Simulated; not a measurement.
B3LYP has the VWN-RPA correlation part, as in Gaussian. 

## Si29H35-F (charge 0, multiplicity 1)

The numbers are results of B3LYP-D3(BJ)/def2-SVP // PBE-D3(BJ)/def2-SVP, not measurements.

```yaml
HOMO: -7.00 eV
dipole_moment: 1.48 D
LUMO: -1.94 eV
HOMO–LUMO gap: 5.06 eV
vertical ionisation energy (Delta-SCF): 8.01 eV
total_energy: -8514.7209 Ha
```

Bonds (Å): F1–Si2 1.661, Si2–Si3 2.361, Si2–Si7 2.361, Si2–Si22 2.358, Si3–Si4 2.363, Si3–H31 1.511, Si3–H32 1.503, Si4–Si5 2.359, Si4–Si15 2.358, Si4–H33 1.512, Si5–Si6 2.359, Si5–H34 1.511, Si5–H35 1.503, Si6–Si7 2.363, Si6–Si8 2.358, Si6–H36 1.512, Si7–H37 1.511, Si7–H38 1.503, Si8–Si9 2.359, Si8–Si27 2.359, Si8–Si30 2.352, Si9–Si10 2.360, Si9–Si14 2.360, Si9–H39 1.512, Si10–Si11 2.360, Si10–H40 1.503, Si10–H41 1.511, Si11–Si12 2.360, Si11–Si29 2.359, Si11–H42 1.512, Si12–Si13 2.360, Si12–H43 1.503, Si12–H44 1.511, Si13–Si14 2.360, Si13–Si15 2.359, Si13–H45 1.512, Si14–H46 1.503, Si14–H47 1.511, Si15–Si16 2.359, Si15–Si30 2.352, Si16–Si17 2.360, Si16–Si21 2.360, Si16–H48 1.512, Si17–Si18 2.360, Si17–H49 1.511, Si17–H50 1.503, Si18–Si19 2.360, Si18–Si29 2.359, Si18–H51 1.512, Si19–Si20 2.360, Si19–H52 1.511, Si19–H53 1.503, Si20–Si21 2.360, Si20–Si22 2.359, Si20–H54 1.511, Si21–H55 1.503, Si21–H56 1.511, Si22–Si23 2.359, Si22–Si30 2.354, Si23–Si24 2.360, Si23–Si28 2.360, Si23–H57 1.511, Si24–Si25 2.360, Si24–H58 1.503, Si24–H59 1.511, Si25–Si26 2.360, Si25–Si29 2.359, Si25–H60 1.512, Si26–Si27 2.360, Si26–H61 1.511, Si26–H62 1.503, Si27–Si28 2.360, Si27–H63 1.512, Si28–H64 1.503, Si28–H65 1.511, Si29–Si30 2.354. Angles (°): F1–Si2–Si3 109.9, F1–Si2–Si7 109.9, F1–Si2–Si22 107.5, Si3–Si2–Si7 103.3, Si3–Si2–Si22 113.0, Si7–Si2–Si22 113.1, Si2–Si3–Si4 108.4, Si2–Si3–H31 107.6, Si2–Si3–H32 112.8, Si4–Si3–H31 107.3, Si4–Si3–H32 112.5, H31–Si3–H32 108.1, Si3–Si4–Si5 103.1, Si3–Si4–Si15 112.7, Si3–Si4–H33 109.1, Si5–Si4–Si15 112.9, Si5–Si4–H33 109.8, Si15–Si4–H33 109.0, Si4–Si5–Si6 108.9, Si4–Si5–H34 107.4, Si4–Si5–H35 112.5, Si6–Si5–H34 107.4, Si6–Si5–H35 112.5, H34–Si5–H35 108.0, Si5–Si6–Si7 103.1, Si5–Si6–Si8 112.9, Si5–Si6–H36 109.8, Si7–Si6–Si8 112.7, Si7–Si6–H36 109.2, Si8–Si6–H36 109.0, Si2–Si7–Si6 108.4, Si2–Si7–H37 107.5, Si2–Si7–H38 112.8, Si6–Si7–H37 107.3, Si6–Si7–H38 112.5, H37–Si7–H38 108.1, Si6–Si8–Si9 109.4, Si6–Si8–Si27 109.5, Si6–Si8–Si30 109.4, Si9–Si8–Si27 109.6, Si9–Si8–Si30 109.4, Si27–Si8–Si30 109.6, Si8–Si9–Si10 112.7, Si8–Si9–Si14 112.7, Si8–Si9–H39 108.8, Si10–Si9–Si14 102.9, Si10–Si9–H39 109.8, Si14–Si9–H39 109.8, Si9–Si10–Si11 109.1, Si9–Si10–H40 112.6, Si9–Si10–H41 107.2, Si11–Si10–H40 112.6, Si11–Si10–H41 107.3, H40–Si10–H41 107.9, Si10–Si11–Si12 102.9, Si10–Si11–Si29 112.7, Si10–Si11–H42 109.8, Si12–Si11–Si29 112.7, Si12–Si11–H42 109.8, Si29–Si11–H42 108.8, Si11–Si12–Si13 109.1, Si11–Si12–H43 112.6, Si11–Si12–H44 107.3, Si13–Si12–H43 112.5, Si13–Si12–H44 107.2, H43–Si12–H44 107.9, Si12–Si13–Si14 102.9, Si12–Si13–Si15 112.6, Si12–Si13–H45 109.8, Si14–Si13–Si15 112.8, Si14–Si13–H45 109.8, Si15–Si13–H45 108.8, Si9–Si14–Si13 109.1, Si9–Si14–H46 112.6, Si9–Si14–H47 107.2, Si13–Si14–H46 112.5, Si13–Si14–H47 107.2, H46–Si14–H47 107.9, Si4–Si15–Si13 109.4, Si4–Si15–Si16 109.5, Si4–Si15–Si30 109.4, Si13–Si15–Si16 109.6, Si13–Si15–Si30 109.4, Si16–Si15–Si30 109.6, Si15–Si16–Si17 112.6, Si15–Si16–Si21 112.8, Si15–Si16–H48 108.7, Si17–Si16–Si21 102.9, Si17–Si16–H48 109.8, Si21–Si16–H48 109.8, Si16–Si17–Si18 109.1, Si16–Si17–H49 107.2, Si16–Si17–H50 112.6, Si18–Si17–H49 107.2, Si18–Si17–H50 112.6, H49–Si17–H50 107.9, Si17–Si18–Si19 103.0, Si17–Si18–Si29 112.7, Si17–Si18–H51 109.7, Si19–Si18–Si29 112.8, Si19–Si18–H51 109.8, Si29–Si18–H51 108.7, Si18–Si19–Si20 109.1, Si18–Si19–H52 107.2, Si18–Si19–H53 112.5, Si20–Si19–H52 107.3, Si20–Si19–H53 112.5, H52–Si19–H53 107.9, Si19–Si20–Si21 102.9, Si19–Si20–Si22 112.4, Si19–Si20–H54 109.9, Si21–Si20–Si22 112.7, Si21–Si20–H54 110.1, Si22–Si20–H54 108.8, Si16–Si21–Si20 109.1, Si16–Si21–H55 112.5, Si16–Si21–H56 107.2, Si20–Si21–H55 112.6, Si20–Si21–H56 107.3, H55–Si21–H56 107.9, Si2–Si22–Si20 109.3, Si2–Si22–Si23 109.3, Si2–Si22–Si30 109.0, Si20–Si22–Si23 109.4, Si20–Si22–Si30 109.9, Si23–Si22–Si30 109.9, Si22–Si23–Si24 112.4, Si22–Si23–Si28 112.6, Si22–Si23–H57 108.8, Si24–Si23–Si28 102.9, Si24–Si23–H57 109.9, Si28–Si23–H57 110.1, Si23–Si24–Si25 109.1, Si23–Si24–H58 112.6, Si23–Si24–H59 107.3, Si25–Si24–H58 112.5, Si25–Si24–H59 107.2, H58–Si24–H59 107.9, Si24–Si25–Si26 102.9, Si24–Si25–Si29 112.8, Si24–Si25–H60 109.8, Si26–Si25–Si29 112.7, Si26–Si25–H60 109.8, Si29–Si25–H60 108.7, Si25–Si26–Si27 109.1, Si25–Si26–H61 107.2, Si25–Si26–H62 112.6, Si27–Si26–H61 107.3, Si27–Si26–H62 112.5, H61–Si26–H62 107.9, Si8–Si27–Si26 112.6, Si8–Si27–Si28 112.8, Si8–Si27–H63 108.7, Si26–Si27–Si28 103.0, Si26–Si27–H63 109.8, Si28–Si27–H63 109.8, Si23–Si28–Si27 109.1, Si23–Si28–H64 112.6, Si23–Si28–H65 107.3, Si27–Si28–H64 112.5, Si27–Si28–H65 107.2, H64–Si28–H65 107.9, Si11–Si29–Si18 109.5, Si11–Si29–Si25 109.5, Si11–Si29–Si30 109.3, Si18–Si29–Si25 109.5, Si18–Si29–Si30 109.5, Si25–Si29–Si30 109.5, Si8–Si30–Si15 109.7, Si8–Si30–Si22 109.5, Si8–Si30–Si29 109.6, Si15–Si30–Si22 109.5, Si15–Si30–Si29 109.6, Si22–Si30–Si29 109.1.
